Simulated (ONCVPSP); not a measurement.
# Logarithmic derivatives: Fm, ONCV

| Property | Result |
| --- | --- |
| Element | fermium |
| Generator | ONCVPSP 4.0.1 |
| Type | optimised norm-conserving Vanderbilt (ONCV) |
| Functional | PBEsol |
| Relativity | scalar-relativistic |
| Frozen core | [Xe] 4f14 5d10 |
| Valence charge | 22 |
| Reference configuration | 5f12 6s2 6p6 7s1.5 (charge +0.5) |
| Partial waves | 6s+7s: rc 1.85 bohr, ncon 3, nbas 6, qcut 5.5 1/bohr, 2 projectors; 6p: rc 2.25 bohr, ncon 5, nbas 9, qcut 5.5 1/bohr, 3 projectors, debl 3.1 Ha; d scattering state at 0.27 Ha: rc 1.70 bohr, ncon 4, nbas 7, qcut 5.4 1/bohr, 3 projectors, debl 2.6 Ha; 5f: rc 1.50 bohr, ncon 4, nbas 8, qcut 12.2 1/bohr, 3 projectors, debl 1 Ha |
| Local potential | polynomial inside 1.40 bohr (lpopt 4, dvloc0 0 Ha) |
| Core correction | polynomial model core, fcfact 0.3 |

In the d channel the program set the typed energies aside and used 0.050, 2.650, 5.250 Ha.

The phase is arctan(r·R′/R) of the radial function R(r), unwrapped; energies in Ha, scanned from -4 to 5 Ha. A pole is an energy at which the radial function vanishes at the test radius. The pseudo phase is shifted by a multiple of π to meet the all-electron one at the reference energy, and phase errors are pseudo minus all-electron; the curves can meet again beyond the range given. Levels narrower than the energy grid can be missing from the lists of poles.

```csv
channel,radius (bohr),reference energy (Ha),"poles, all-electron","poles, pseudo",unbroken range about the reference energy with phases within 0.05 rad,phase error 1 Ha above the reference energy (rad)
s,1.88,-0.25,-1.82,"-1.82, 4.33",below 4.0,-0.001
p,2.29,-1.04,"-0.63, 4.58","-0.63, 4.58",the whole range,-0.000
d,1.73,0.05,3.64,"-3.14, 3.64",above -2.9,+0.000
f,1.53,-0.30,0.44,0.44,the whole range,-0.000
```

Note: ghosts flagged at negative energy: d at -85.6 eV; GHOST(+) flagged for s at 123.8 eV, p at 354.3 eV. A true bound ghost makes a file unfit for plane-wave use.

Phases in the f channel:

```tsv
E (Ha)	all-electron	pseudo
-3.98	1.266	1.266
-3.50	1.236	1.236
-3.02	1.196	1.196
-2.54	1.136	1.136
-2.06	1.037	1.037
-1.58	0.841	0.841
-1.10	0.312	0.312
-0.62	-0.773	-0.773
-0.14	-1.325	-1.325
0.34	-1.540	-1.540
0.82	-1.662	-1.662
1.30	-1.757	-1.757
1.78	-1.852	-1.852
2.26	-1.968	-1.968
2.74	-2.137	-2.137
3.22	-2.430	-2.430
3.70	-2.958	-2.958
4.18	-3.603	-3.603
4.66	-4.026	-4.026
```

Timing: the ONCVPSP run behind this took 17 s of wall time on one thread (processor not recorded).
